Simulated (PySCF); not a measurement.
Several orderings of computed values.

All species are isolated and taken at one optimised geometry, non-relativistic unless stated. Electronic properties by PySCF.

Dipoles, sizes and rotational constants follow the conformer. The torsions of the flexible species, by atom-mapped SMILES:
- `[CH3:1][CH2:2][C@@H:3]([F:4])[C:5](=[O:6])[F:7]`: C1–C2–C3–F4 -63°, C2–C3–C5–O6 -114°
- `[CH3:1][O:2]/[C:3]([F:4])=[C:5](\[CH3:6])[F:7]`: C1–O2–C3–F4 -12°
- `[CH:1]#[C:2][C:3]#[C:4][CH2:5][CH:6]([Cl:7])[Cl:8]`: C4–C5–C6–Cl7 -63°
- `[H]/[P:5]=[P:4]\[CH2:3][C:2]#[CH:1]`: C2–C3–P4–P5 0°
- `[O:1]=[CH:2][c:3]1[p:4][cH:5][p:6][cH:7][p:8]1`: O1–C2–C3–P4 180°
- `[O:1]=[C:2]([F:3])[c:4]1[cH:5][cH:6][cH:7][cH:8][c:9]1[F:10]`: O1–C2–C4–C5 0°

The conformers of `N[SiH2][C@H]1CCC=C1F` aren't listed.

Question: Rank by electronic spatial extent ⟨r²⟩ about the centre of nuclear charge, highest first (PBE0/def2-SVPD at GFN2-xTB geometries).
A. `CO/C(F)=C(\C)F`
B. `ClC1=C/C=C\C=C/C=C\1`
C. `C#CC1=C[SiH2]C=C[SiH2]1`
D. `C#CC#CCC(Cl)Cl`
E. `CC[C@@H](F)C(=O)F`

Answer: D (1999 bohr²), C (1476 bohr²), B (1354 bohr²), A (831 bohr²), E (729 bohr²).

Question: Rank by smallest rotational constant, highest first (GFN2-xTB).
A. `CC[C@@H](F)C(=O)F` (C4H6F2O)
B. `CO/C(F)=C(\C)F` (C4H6F2O)
C. `ClC1=C/C=C\C=C/C=C\1` (C8H7Cl)
D. `[H]/P=P\CC#C` (C3H4P2)
E. `C#CC#CCC(Cl)Cl` (C6H4Cl2)
F. `O=c1ccc(F)cc(F)c1` (C7H4F2O)
G. `CC=S` (C2H4S)
H. `C=C1C(F)=CC(=O)C=C1F` (C7H4F2O)

Answer: G (5.406 GHz), A (1.821 GHz), D (1.605 GHz), B (1.369 GHz), C (0.857 GHz), H (0.768 GHz), F (0.718 GHz), E (0.505 GHz).

Give the two extremes of that set in cm⁻¹.

`C#CC#CCC(Cl)Cl`: 0.0168 cm⁻¹; `CC=S` (ethanethial): 0.1803 cm⁻¹.

Question: Rank by HOMO–LUMO gap, highest first (PBE0/def2-SVPD at GFN2-xTB geometries).
A. `ClC1=C/C=C\C=C/C=C\1` (C8H7Cl)
B. `CC[C@@H](F)C(=O)F` (C4H6F2O)
C. `C(C#C)#CCC(Cl)Cl` (C6H4Cl2)
D. `N[SiH2][C@H]1CCC=C1F` (C5H10FNSi)
E. `O=c1ccc(F)cc(F)c1` (C7H4F2O)
F. `CC=S` (C2H4S)
G. `O=Cc1pcpcp1` (C4H3OP3)
H. `C#CC1=C[SiH2]C=C[SiH2]1` (C6H8Si2)

Answer: B (8.38 eV), D (6.88 eV), C (6.44 eV), H (5.76 eV), A (5.15 eV), E (4.52 eV), F (4.32 eV), G (4.09 eV).

Question: Rank by lowest triplet excitation (Tamm–Dancoff), lowest first (TDA PBE0/def2-SVPD at GFN2-xTB geometries).
A. `c1c(cc(=O)ccc1F)F` (C7H4F2O)
B. `C#CC1=C[SiH2]C=C[SiH2]1` (C6H8Si2)
C. `C([C@H](C(F)=O)F)C` (C4H6F2O)
D. `CC=S` (C2H4S)

Answer: D (1.95 eV), A (2.38 eV), B (3.19 eV), C (5.41 eV).

By how much do the two ends of that ranking differ?

By 3.46 eV, between `CC[C@@H](F)C(=O)F` and `CC=S` (ethanethial).

Question: Rank by HOMO energy, highest first (PBE0/def2-SVPD at GFN2-xTB geometries).
A. `CC[C@@H](F)C(=O)F`
B. `C#CC1=C[SiH2]C=C[SiH2]1`
C. `ClC(Cl)CC#CC#C`
D. `O=c1ccc(F)cc(F)c1`
E. `O=C(F)c1ccccc1F`

Answer: B (-7.27 eV), D (-7.38 eV), C (-7.56 eV), E (-8.01 eV), A (-9.33 eV).

By how much do the two ends of that ranking differ?

By 2.06 eV, between `C#CC1=C[SiH2]C=C[SiH2]1` and `CC[C@@H](F)C(=O)F`.

Question: Rank by dipole moment, lowest first (PBE0/def2-SVPD at GFN2-xTB geometries).
A. `C#CC1=C[SiH2]C=C[SiH2]1` (C6H8Si2)
B. `O=c1ccc(F)cc(F)c1` (C7H4F2O)
C. `C#CC#CCC(Cl)Cl` (C6H4Cl2)
D. `O=c1cccc(F)c(F)c1` (C7H4F2O)
E. `O=C(F)c1ccccc1F` (C7H4F2O)
F. `C1/C=C(Cl)\C=C/C=C\C=1` (C8H7Cl)
G. `C(=S)C` (C2H4S)

Answer: A (0.49 D), C (1.59 D), F (1.96 D), G (2.61 D), B (3.17 D), D (3.66 D), E (4.68 D).

By how much do the two ends of that ranking differ?

By 4.19 D, between `O=C(F)c1ccccc1F` and `C#CC1=C[SiH2]C=C[SiH2]1`.

Time and hardware: 13 timed runs behind this (inputs of 7 to 18 atoms) took 3.7 s to 3.1 min of wall time each (median 48 s), on one thread of various Arm Neoverse and Intel Xeon processors (where recorded). Some hosts were shared with other jobs.
